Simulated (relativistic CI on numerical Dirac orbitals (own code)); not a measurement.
**Radial parameters of Np45+**

Method of calculation: Dirac-Coulomb-Breit CI, separate exchange-only KLI orbitals for each configuration, a model potential for QED, unscaled Slater integrals (own radial code, finite nucleus).

Slater integrals F^k, G^k are unscaled and averaged over j, outside the closed core [Ar] 3d10; ζ comes from projecting the Hamiltonian with its Breit term on Σ l·s of the shell.

- 4s2 4p6 4d10 4f2: F^2(4f,4f) = 360990, F^4(4f,4f) = 236860, F^6(4f,4f) = 173740, ζ(4f) = 36564 cm⁻¹; <r>(4f) = 0.295, <r^2>(4f) = 0.09876 (bohr units).
- 4s2 4p6 4d9 4f3: ζ(4d) = 178260, F^2(4f,4f) = 360450, F^4(4f,4f) = 236480, F^6(4f,4f) = 173450, F^2(4d,4f) = 317070, F^4(4d,4f) = 205790, G^1(4d,4f) = 318860, G^3(4d,4f) = 221780, G^5(4d,4f) = 163520, ζ(4f) = 36307 cm⁻¹; <r>(4d) = 0.3178, <r^2>(4d) = 0.1157, <r>(4f) = 0.2954, <r^2>(4f) = 0.09902 (bohr units).
- 4s2 4p6 4d10 4f 5s: ζ(4f) = 37149, G^3(4f,5s) = 45928 cm⁻¹; <r>(4f) = 0.2932, <r^2>(4f) = 0.09757, <r>(5s) = 0.5292, <r^2>(5s) = 0.3129 (bohr units).

Averages of the first 10 configurations, taken without configuration mixing, which lowers the lowest level and can move excited configurations by several eV; other configurations of the list can lie among them:

| Configuration | Parity | States | Average energy above the lowest level (eV) |
| --- | --- | --- | --- |
| 4s2 4p6 4d10 4f2 | even | 91 | 22.5 |
| 4s2 4p6 4d9 4f3 | odd | 3640 | 361.6 |
| 4s2 4p6 4d10 4f 5s | odd | 28 | 452.2 |
| 4s2 4p5 4d10 4f3 | even | 2184 | 758.3 |
| 4s2 4p6 4d10 4f 5p | even | 84 | 603.0 |
| 4s2 4p6 4d10 5s2 | even | 1 | 898.4 |
| 4s 4p6 4d10 4f3 | odd | 728 | 1118.3 |
| 4s2 4p6 4d10 4f 5d | odd | 140 | 771.0 |
| 4s2 4p6 4d10 5s 5p | odd | 12 | 1045.0 |
| 4s2 4p6 4d9 4f2 5s | even | 1820 | 787.4 |

The run behind this took 1.1 s on one thread (processor not recorded).
